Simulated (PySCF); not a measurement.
A survey of 29Si NMR shifts

One conformer, rapidly exchanging positions averaged, non-relativistic, gas phase. PBE0/pcSseg-1 with gauge-including orbitals; geometry: GFN2-xTB; PySCF 2.14.

Shieldings were converted by a linear fit to measured shifts: 29Si (scatter 8.9 ppm rms, 25.8 ppm with the 6 outliers that the fit left out vs TMS, solution or neat liquid). Occasional misses reach two or three times the rms, and more in compound classes unlike the fitted ones.

**Question.** Give the 29Si shifts of `CC/C=C(\[SiH2][SiH3])[S@@](C)=O`, `NC(=O)[SiH2][SiH3]`, `CO[C@@H]1[C@@H]([SiH2]C)[Si@H]1SC`.

**Answer.** 
```
                                                            compound                                             environment  δ (ppm)
[CH3:1][CH2:2]/[CH:3]=[C:4](\[SiH2:5][SiH3:6])[S@@:7]([CH3:8])=[O:9]                       Si5: silicon bonded to C, Si, 2 H    -95.1
[CH3:1][CH2:2]/[CH:3]=[C:4](\[SiH2:5][SiH3:6])[S@@:7]([CH3:8])=[O:9]                          Si6: silicon bonded to Si, 3 H   -103.7
                                [NH2:1][C:2](=[O:3])[SiH2:4][SiH3:5]                       Si4: silicon bonded to C, Si, 2 H    -77.5
                                [NH2:1][C:2](=[O:3])[SiH2:4][SiH3:5]                          Si5: silicon bonded to Si, 3 H   -104.4
 [CH3:1][O:2][C@@H:3]1[C@@H:4]([SiH2:5][CH3:6])[Si@H:7]1[S:8][CH3:9]                         Si5: silicon bonded to 2 C, 2 H    -34.8
 [CH3:1][O:2][C@@H:3]1[C@@H:4]([SiH2:5][CH3:6])[Si@H:7]1[S:8][CH3:9]  Si7: silicon bonded to 2 C, S, H, in a 3-membered ring    -80.9
```

**Question.** Match the shifts 5.0, -31.5, -43.6, -64.2, -78.1, -99.6 ppm to `C#CC[Si@@H]1C[C@H]1F`, `CCCn1cc([SiH3])nn1`, `C[Si](C)(C)n1ccnn1`, `CC1=C(F)C=C[SiH2]1`, `C/N=C\CNC[SiH2]C#N`, `C#C[Si@@H]1CC[C@@H]1F`.

**Answer.** 5.0: C[Si](C)(C)n1ccnn1 (silicon bonded to 3 C, N); -31.5: C#C[Si@@H]1CC[C@@H]1F (silicon bonded to 3 C, H, in a 4-membered ring); -43.6: CC1=C(F)C=C[SiH2]1 (silicon bonded to 2 C, 2 H, in a 5-membered ring); -64.2: C/N=C\CNC[SiH2]C#N (silicon bonded to 2 C, 2 H); -78.1: CCCn1cc([SiH3])nn1 (silicon bonded to C, 3 H); -99.6: C#CC[Si@@H]1C[C@H]1F (silicon bonded to 3 C, H, in a 3-membered ring).

Time and hardware: 9 timed runs behind this (PBE0/pcSseg-1 NMR shielding; inputs of 12 to 23 atoms) took 18 s to 3.1 min of wall time each (median 53 s), on one thread of various Arm Neoverse and Intel Xeon processors (where recorded). Some hosts were shared with other jobs.
